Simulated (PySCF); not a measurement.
C6H15N3Si.
Atom-mapped SMILES: `[CH3:1][N:2]([CH3:3])[SiH2:4][N:5]([CH3:6])[CH2:7][CH2:8][C:9]#[N:10]` (hydrogens: H11, H12, H13 on C1; H14, H15, H16 on C3; H17, H18 on Si4; H19, H20, H21 on C6; H22, H23 on C7; H24, H25 on C8)

Level of theory: PBE0-D3(BJ)/def2-SVP geometry optimisation, gas phase (PySCF).

Some entries are withheld. Bonds in one row agree within 0.01 Å.

```csv
coordinate,value
"C1–N2, N2–C3",1.441 Å
N2–Si4,?
Si4–N5,?
N5–C6,1.442 Å
N5–C7,?
C7–C8,?
C8–C9,1.455 Å
C9≡N10,1.158 Å
C1–H11 and 5 like bonds,1.105 Å
"Si4–H17, Si4–H18",1.499 Å
"C6–H19, C6–H20, C6–H21",1.104 Å
"C7–H22, C7–H23",1.104 Å
"C8–H24, C8–H25",1.102 Å
C1–N2–C3,114.6°
C1–N2–Si4,123.8°
C3–N2–Si4,120.6°
N2–Si4–N5,108.6°
Si4–N5–C6,?
Si4–N5–C7,?
C6–N5–C7,116.1°
N5–C7–C8,113.2°
C7–C8–C9,?
C8–C9–N10,178.1°
```

**Question.** Estimate the withheld lengths and angles.

**Answer.** 
- N2–Si4 = 1.729 Å, drawn single (silicon-bound nitrogen to SiH2 silicon); 0.09 Å below the sum of covalent radii, 1.82 Å.
- Si4–N5 = 1.741 Å, drawn single (SiH2 silicon to silicon-bound nitrogen); 0.08 Å below the sum of covalent radii, 1.82 Å.
- N5–C7 = 1.438 Å, drawn single (silicon-bound nitrogen to sp3 carbon bound to nitrogen); 0.03 Å below the sum of covalent radii, 1.47 Å.
- C7–C8 = 1.541 Å, drawn single (sp3 carbon bound to nitrogen to sp3 carbon next to a nitrile); 0.02 Å above the sum of covalent radii, 1.52 Å.
- Si4–N5–C6 = 123.7°, at the silicon-bound nitrogen; the outer atoms are 2.809 Å apart.
- Si4–N5–C7 = 119.8°, at the silicon-bound nitrogen; the outer atoms are 2.754 Å apart.
- C7–C8–C9 = 112.5°, at the sp3 carbon next to a nitrile; the outer atoms are 2.492 Å apart.

Radii are Cordero's, carbon taken as 0.76, 0.73 or 0.69 Å for four, three, and two or fewer neighbours.

No PBE0-D3(BJ)/def2-SVP frequencies stand behind this structure, so it isn't proved a minimum. The numbers are those of one conformer (C1–N2–Si4–N5 -139°, N2–Si4–N5–C6 -139°, Si4–N5–C7–C8 98°, N5–C7–C8–C9 179°).

The PBE0-D3(BJ)/def2-SVP geometry optimisation behind this (25 atoms in its input) took 5.7 min on one thread of Arm Neoverse V1, with a peak memory of 1.4 GiB. The host was shared with other jobs.
